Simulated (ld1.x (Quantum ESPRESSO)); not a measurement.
Ranking TM semilocal potentials for curium (Cm)

All share these settings but for the change named:

curium, norm-conserving Troullier–Martins (semilocal form), made with ld1.x (Quantum ESPRESSO) 7.5 (LDA (PZ), scalar-relativistic). Core [Xe] 4f14 5d10 6s2, reference 5f7 6p6 6d1 7s1.5 7p0 (charge +0.5). Waves: 7s (bound): rc 3.00 bohr; 6p (bound): rc 1.70 bohr; 6d (bound): rc 2.65 bohr; 5f (bound): rc 1.30 bohr. Local part: the f channel. Core correction: none.

Cutoff: the first of the cutoffs (Ry, on a coarse ladder) from which the occupation-weighted sum of valence levels, in a spherical-Bessel basis at the reference potential, stays within 10 and 1 mRy of its value at 400 Ry; the density cutoff is not measured.

The base gives 140 Ry.

Of 9 variants that were run, those that failed, showed a ghost or another fault, or gave nearly equal values are left out.

A variant can come out equal or close to the base.

(1) Rank these variants from softest to hardest (loose cutoff).
A. wave 5f (bound): rc 1.30 bohr becomes 5f (bound): rc 1.12 bohr
B. wave 5f (bound): rc 1.30 bohr becomes 5f (bound): rc 1.36 bohr
C. wave 5f (bound): rc 1.30 bohr becomes 5f (bound): rc 1.70 bohr
D. wave 5f (bound): rc 1.30 bohr becomes 5f (bound): rc 0.84 bohr
E. wave 5f (bound): rc 1.30 bohr becomes 5f (bound): rc 1.96 bohr

## Answers

(1) E (90 Ry), C (110 Ry), B (140 Ry), A (160 Ry), D (300 Ry).

Run times: 6 timed runs behind this needed 2.6 to 4 s of wall time each (median 3.2 s), on one thread (processor not recorded).
